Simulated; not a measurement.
Es IV, 96 electrons, occupied as [Rn] 5f10. All-electron calculation, scalar-relativistic Kohn-Sham, exchange-only PBE, spin-polarised, spherical densities, finite nucleus; open shells are filled with parallel spins first (spin-orbit coupling, left out, can overturn this in heavy ions); Fermi nuclear charge, rms radius 5.85 fm (estimated from 0.836 A^(1/3) + 0.57 fm). Program: a radial shooting solver on a logarithmic mesh with Libxc functionals.

Unscreened Slater integrals over Kohn-Sham orbitals (hartree). They are taken over the spin-up orbitals.

\begin{tabular}{lr}
integral & value \\ \hline
F0(5f,5f) & 0.83801 \\
F2(5f,5f) & 0.41590 \\
F4(5f,5f) & 0.27157 \\
F6(5f,5f) & 0.19942 \\
F0(5f,6p) & 0.65233 \\
F2(5f,6p) & 0.28389 \\
G2(5f,6p) & 0.18017 \\
G4(5f,6p) & 0.13393 \\
F0(5f,6s) & 0.75803 \\
G3(5f,6s) & 0.23290 \\
F0(6p,6p) & 0.57313 \\
F2(6p,6p) & 0.31369 \\
F0(6p,6s) & 0.62873 \\
G1(6p,6s) & 0.38490 \\
F0(6s,6s) & 0.71342 \\
\end{tabular}

Derived for the open shells (J is the average intra-shell exchange parameter used in DFT+U). 5f: F4/F2 = 0.653, F6/F2 = 0.479, J = (286 F2 + 195 F4 + 250 F6)/6435 = 0.03446 hartree.

The calculation behind this took 0.44 s of wall time on one thread of Arm Neoverse N1. The host was shared with other jobs, which can slow a run.
